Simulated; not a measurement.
An input meant for Al5F3⁺ (charge 1, quartet).

```yaml
crystal:
  periodic: [false, false, false]
  atoms:
    - {symbol: Al, position_ang: [-1.308988, -1.422876, 0.545404]}
    - {symbol: Al, position_ang: [-1.285721, 0.933435, -1.031556]}
    - {symbol: Al, position_ang: [-0.068900, -1.114288, -2.067392]}
    - {symbol: Al, position_ang: [0.966029, 0.220374, 0.159831]}
    - {symbol: Al, position_ang: [0.267304, 3.235228, 0.707429]}
    - {symbol: F, position_ang: [-0.482668, -2.460987, -0.810945]}
    - {symbol: F, position_ang: [1.440501, 1.656146, 1.140386]}
    - {symbol: F, position_ang: [0.472443, -1.047040, 1.356854]}
basis:
  gaussian: {orbitals: x2c-TZVPPall}
total_charge: 1
magnetization: {spin_polarized: true, initial_magnetization: 3}
hamiltonian: {xc: {name: wB97M-V}, dispersion: d4}
scf: {lower_state_search: full}
```

```sh
$ dft run in.yaml --threads 4 --pin off --events-out ev --progress --plain --max-ram 8704MiB
```

Output, abridged:

```
Error: invalid value for `hamiltonian.dispersion`: no damping is tabulated for this functional; type it, or the functional that lends it
```

Problem. Something in this input is off. What?

Solution. The program holds no damping parameters for this pairing of functional and dispersion term, so they'd have to be typed (the functional holds VV10 already). The input was rejected before any iteration.

The calculation behind this (8 atoms in its input) lasted 0.05 s of wall time on 4 threads of Intel Xeon 6975P-C. The host was shared with other jobs. The program was a development build.
